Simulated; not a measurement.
Dispersion coefficients C6 (hartree bohr^6) between ground-configuration atoms and ions, from the Casimir-Polder integral (3/pi) of alpha_A(iw) alpha_B(iw). All-electron calculation, scalar-relativistic Kohn-Sham, PBE, spin-polarised, spherical densities, finite nucleus; open shells are filled with parallel spins first (spin-orbit coupling, left out, can overturn this in heavy ions); Fermi nuclear charge, rms radius of each element as measured or else 0.836 A^(1/3) + 0.57 fm. Program: a radial shooting solver on a logarithmic mesh with Libxc functionals. Response by self-consistent Sternheimer equations with the Hartree and adiabatic LDA kernel, the relativistic mass of each level held fixed and spin-orbit coupling left out. For heavy and open-shell atoms this level of theory can miss by tens of per cent.

\begin{tabular}{lrrrrrrr}
C6 & Sr2+ & Ta & Lr3+ & Fm+ & Se & Eu3+ & Rb \\ \hline
Sr2+ & 29.51 &  &  &  &  &  &  \\
Ta & 138.1 & 1010 &  &  &  &  &  \\
Lr3+ & 34.01 & 147.3 & 40.86 &  &  &  &  \\
Fm+ & 95.58 & 641.5 & 104.9 & 414.2 &  &  &  \\
Se & 75.12 & 468.4 & 81.23 & 303.9 & 232.6 &  &  \\
Eu3+ & 31.74 & 143.8 & 37.31 & 100.7 & 78.56 & 34.46 &  \\
Rb & 191.1 & 1851 & 198.4 & 1142 & 753.4 & 197.3 & 4606 \\
\end{tabular}

Static polarisabilities (bohr^3): Sr2+ ([Kr]) 5.934, Ta ([Xe] 4f14 5d3 6s2) 80.10, Lr3+ ([Rn] 5f14) 5.967, Fm+ ([Rn] 5f12 7s1) 48.16, Se ([Ar] 3d10 4s2 4p4) 27.93, Eu3+ ([Xe] 4f6) 6.077, Rb ([Kr] 5s1) 316.1. The combination rule 2 Ca Cb / ((alpha_b/alpha_a) Ca + (alpha_a/alpha_b) Cb) gives 131.2 for Eu3+-Ta, against 143.8 from the integral.

Cost: 7 timed runs behind this took 0.81 to 3.3 s of wall time each (median 1.6 s), on one thread (processor not recorded).
